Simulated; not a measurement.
The numbers below are computed, except where a source is named.
Q: These are the eigenvalues of the occupied orbitals of an atom or ion with whole-number occupations (hartree). Level of theory: Dirac Kohn-Sham, PBE, spin-unpolarised, spherical densities, finite nucleus; Fermi nuclear charge, rms radius of each element as measured or else 0.836 A^(1/3) + 0.57 fm (a radial shooting solver on a logarithmic mesh with Libxc functionals).

orbital  eigenvalue
1s1/2     -4839.842
2s1/2     -922.5554
2p1/2     -892.4357
2p3/2     -708.8329
3s1/2     -236.7673
3p1/2     -222.7499
3p3/2     -179.8602
3d3/2     -157.6213
3d5/2     -149.1927
4s1/2     -62.12362
4p1/2     -55.64624
4p3/2     -44.16811
4d3/2     -33.86862
4d5/2     -31.79802
4f5/2     -18.23276
4f7/2     -17.66941
5s1/2     -14.06565
5p1/2     -11.44044
5p3/2      -8.55506
5d3/2      -4.69811
5d5/2      -4.26854
6s1/2      -1.98373
6p1/2      -1.21563
6p3/2      -0.77149
5f5/2      -0.15846
7s1/2      -0.14507
5f7/2      -0.10506

Which element is it, and in what charge state? The configuration may be excited. Open shells, if any, are shared by 2j + 1.

A: Z = 97, berkelium, charge 0: Bk in [Rn] 5f9 7s2. The list shows which subshells hold electrons but not how many an open one holds; the 1s level, -4839.8 hartree, gives Z - s = 98.4 by -(Z - s)^2/2, which with screening and relativity narrows Z to a few neighbours, and the depths of the outer levels then fix element, charge and occupations together.

Timing: the run behind this needed 0.48 s on one thread (processor not recorded).
